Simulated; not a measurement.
All-electron atom: K4+ in [Ne] 3p3 4f2 (not the ground configuration). Method: non-relativistic Kohn-Sham, r2SCAN, spin-polarised, spherical densities, point nucleus; open shells are filled with parallel spins first; meta-GGA in the generalised Kohn-Sham scheme; computed with a radial shooting solver on a logarithmic mesh with Libxc functionals.

Unscreened Slater integrals over Kohn-Sham orbitals (eV). They are taken over the spin-up orbitals. Empty in this configuration: 3s.

F0(4f,4f): 8.2213
F2(4f,4f): 4.4208
F4(4f,4f): 2.9044
F6(4f,4f): 2.1320
F0(4f,3p): 10.312
F2(4f,3p): 2.9341
G2(4f,3p): 1.5976
G4(4f,3p): 1.0534
F0(4f,2p): 10.488
F2(4f,2p): 0.38876
G2(4f,2p): 0.024947
G4(4f,2p): 0.015988
F0(4f,2s): 10.488
G3(4f,2s): 0.022754
F0(4f,3s): 10.343
G3(4f,3s): 1.1246
F0(3p,3p): 21.040
F2(3p,3p): 10.800
F0(3p,2p): 28.188
F2(3p,2p): 5.8571
G0(3p,2p): 2.3992
G2(3p,2p): 2.4748
F0(3p,2s): 27.675
G1(3p,2s): 1.8446
F0(3p,3s): 21.417
G1(3p,3s): 14.400
F0(2p,2p): 71.547
F2(2p,2p): 33.459
F0(2p,2s): 66.816
G1(2p,2s): 39.151
F0(2p,3s): 28.714
G1(2p,3s): 2.5105
F0(2s,2s): 63.707
F0(2s,3s): 28.330
G0(2s,3s): 2.0082
F0(3s,3s): 21.833

Derived for the open shells (J is the average intra-shell exchange parameter used in DFT+U). 3p: J = F2/5 = 2.160 eV. 4f: F4/F2 = 0.657, F6/F2 = 0.482, J = (286 F2 + 195 F4 + 250 F6)/6435 = 0.3673 eV.

The calculation behind this took 0.16 s (wall time) on one thread (processor not recorded).
